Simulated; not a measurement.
A set of 12 reactions (ligand exchange), with CCSD(T)/CBS values in kJ/mol:

```csv
reaction,ΔE
`[SiH3][O][GeH2][O][SiH3]` + `CB(C)N` → `CB(C)N[SiH3]` + `[OH][GeH2][O][SiH3]`,61.3
`C[SiH2][NH][SnH3]` + H₂S → `[SH][SnH3]` + `C[SiH2]N`,-50.7
`[CH3][SnH2][AlH2]` + `BBO` → `BB[O][AlH2]` + `[CH3][SnH3]`,-96.5
`[OH][Mg][O][SiH3]` + `[OH][In]([OH])[SH]` → `[OH][In]([SH])[O][SiH3]` + `[OH][Mg][OH]`,18.0
`SCOBCl` + `[CH3][Al]([CH3])[OH]` → `[CH3][Al]([CH3])[O]BCl` + `OCS`,-17.2
`[SiH3]O[SiH2]BS` + H₂S → `[SiH3]O[SiH2]S` + `BS`,-76.4
`OC[SiH2]O` + H₂Se → `OC[SiH2][SeH]` + H₂O,23.1
`[F][Al]([SiH3])[SH]` + `[OH][In]([SH])[Br]` → `[SiH3][O][In]([SH])[Br]` + `[F][AlH][SH]`,-92.8
`BC(C)(F)Cl` + `[F][Al]([F])[SH]` → `B[S][Al]([F])[F]` + `CC(F)Cl`,-85.7
`C[SiH2][Si](F)(F)F` + `NB(O)F` → `C[SiH2]OB(N)F` + `F[SiH](F)F`,-115.9
`C=C[CH2][Al]([F])[F]` + NH₃ → `[NH2][Al]([F])[F]` + `C=CC`,-91.2
`BC(F)[SiH2]F` + `[OH][Al]([OH])[F]` → `B[O][Al]([OH])[F]` + `FC[SiH2]F`,-120.1
```

Isolated molecules relaxed with PBE0-D4/def2-TZVP; ΔE leaves out vibrations. CCSD(T)/CBS adds triple-zeta CCSD(T) − MP2 to the extrapolated MP2 energy (def2 sets, frozen cores). This one scheme is used for every species. DFT in def2-TZVPP. B3LYP here is the variant with VWN-RPA as its local correlation; programs differ in this. def2 core potentials past Kr. For Br, Ge, In, Mg, Se, Sn outer-core shells are correlated without core-valence functions, which leaves a few kJ/mol of doubt a bond. Scalar relativity is left out up to krypton. One conformer a species, not always the lowest. Close contacts that the SMILES don't draw, and that count in the energies: Cl···Al 2.55 Å in `[CH3][Al]([CH3])[O]BCl`; Cl···B 2.08 Å in `BC(C)(F)Cl`; H···Al 1.92 Å in `B[S][Al]([F])[F]`.

Task: Give the mean, mean absolute and largest difference (level minus CCSD(T)/CBS, kJ/mol) for: PBE-D4, PBE0-D4, B3LYP-D4, B2PLYP, r2SCAN, PBE0, HF/def2-TZVPP, MP2/def2-TZVPP, CCSD/def2-TZVPP, CCSD(T)/def2-TZVPP, HF/def2-QZVPP, MP2/def2-QZVPP, HF/CBS(def2), CCSD/CBS(def2). (An estimate is asked.)

Result: The calculation gave: 
```json
{"level": "PBE-D4", "mean": "8.6", "mean absolute": "11.9", "largest": "32.1"}
{"level": "PBE0-D4", "mean": "4.9", "mean absolute": "8.1", "largest": "21.2"}
{"level": "B3LYP-D4", "mean": "1.8", "mean absolute": "5.1", "largest": "13.2"}
{"level": "B2PLYP", "mean": "-0.3", "mean absolute": "5.5", "largest": "10.7"}
{"level": "r2SCAN", "mean": "2.6", "mean absolute": "5.3", "largest": "10.6"}
{"level": "PBE0", "mean": "4.7", "mean absolute": "7.8", "largest": "22.8"}
{"level": "HF/def2-TZVPP", "mean": "-7.9", "mean absolute": "15.8", "largest": "-25.1"}
{"level": "MP2/def2-TZVPP", "mean": "-2.1", "mean absolute": "3.4", "largest": "-8.9"}
{"level": "CCSD/def2-TZVPP", "mean": "-0.3", "mean absolute": "3.7", "largest": "7.9"}
{"level": "CCSD(T)/def2-TZVPP", "mean": "0.8", "mean absolute": "2.2", "largest": "6.1"}
{"level": "HF/def2-QZVPP", "mean": "-8.6", "mean absolute": "16.6", "largest": "-27.3"}
{"level": "MP2/def2-QZVPP", "mean": "-2.8", "mean absolute": "3.0", "largest": "-9.7"}
{"level": "HF/CBS(def2)", "mean": "-8.6", "mean absolute": "16.7", "largest": "-27.7"}
{"level": "CCSD/CBS(def2)", "mean": "-1.1", "mean absolute": "2.2", "largest": "-4.8"}
```

The largest T1 diagnostic in the set is 0.016, for `[OH][In]([OH])[SH]` (customary mark 0.02).

CCSD(T)/CBS is a level of theory with its own doubt, and the functionals carry their triple-zeta basis error, so these figures describe this set and don't rank the functionals.

Wall times of runs on species here (3 to 15 atoms): PBE-D4/def2-TZVPP single point (47 runs), 0.2 to 5.5 s each on 2 to 8 threads, plus one NVIDIA H100 GPU for 2 of the runs; PBE0-D4/def2-TZVPP single point (47 runs), 0.2 to 8.5 s each on 2 to 8 threads, plus one NVIDIA H100 GPU for 2 of the runs; CCSD(T)/def2-QZVPP single point (8 runs), 1.4 s to 4.3 min each on 2 to 4 threads, plus one NVIDIA H100 GPU for one of the runs; MP2/def2-QZVPP single point (39 runs), 3.3 to 44 s each on 2 to 8 threads, plus one NVIDIA H100 GPU for 3 of the runs; CCSD(T)/def2-TZVPP single point (47 runs), 0.3 s to 10 min each on 2 to 8 threads, plus one NVIDIA H100 GPU for 4 of the runs; PBE0-D4/def2-TZVP vibrational analysis (40 runs), 0.8 s to 4.8 min each on 2 to 8 threads. They ran on various AMD EPYC, Arm Neoverse and Intel Xeon processors (where recorded). Some hosts and some GPUs were shared, so the times are rough. The program was a development build.
